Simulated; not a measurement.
Reaction (redistribution): `CBO[SiH2][SiH3]` + `N[SiH](F)S` → `[SiH3][SiH2]S` + `CBO[SiH](N)F`

Computed with an electronic-structure code on PBE0-D4/def2-TZVP structures; ΔE is electronic, products minus reactants. CCSD(T)/CBS adds triple-zeta CCSD(T) − MP2 to the extrapolated MP2 energy (def2 sets, frozen cores). Each species was taken in one conformer, which may not be the lowest.

```json
{"species": "`CBO[SiH2][SiH3]`", "HF/def2-TZVPP energy (Eh)": "-720.68929"}
{"species": "`N[SiH](F)S`", "HF/def2-TZVPP energy (Eh)": "-842.91914"}
{"species": "`[SiH3][SiH2]S`", "HF/def2-TZVPP energy (Eh)": "-978.94463"}
{"species": "`CBO[SiH](N)F`", "HF/def2-TZVPP energy (Eh)": "-584.67599"}
```

(1) Work out ΔE.

Largest T1 diagnostic among the species: 0.013.

## Answers

(1) ΔE = (-978.94463) + (-584.67599) − (-720.68929) − (-842.91914) = -0.01219 Eh = -0.33 eV. CCSD(T)/CBS gives -0.27 eV.

In def2-TZVPP, CCSD(T) changes the Hartree–Fock value by +0.06 eV (the triples alone add +0.01 eV) and MP2 changes it by +0.06 eV. The D4 term adds +0.04 eV with B3LYP and +0.02 eV with PBE0; it sums over pairs of atoms, weighted by their polarisabilities, and B3LYP, whose exchange is more repulsive, gets the larger term.

B3LYP here is the variant with VWN-RPA as its local correlation; programs differ in this.

Wall times of runs on species here (8 to 14 atoms): PBE0-D4/def2-TZVPP single point (4 runs), 2.2 to 5.5 s each on 2 to 4 threads, plus one NVIDIA H100 GPU for one of the runs; PBE0-D4/def2-TZVP vibrational analysis (3 runs), 95 s to 4.1 min each on 2 to 4 threads. They ran on various AMD EPYC and Arm Neoverse processors. The hosts and some GPUs were shared, and the program was a development build.
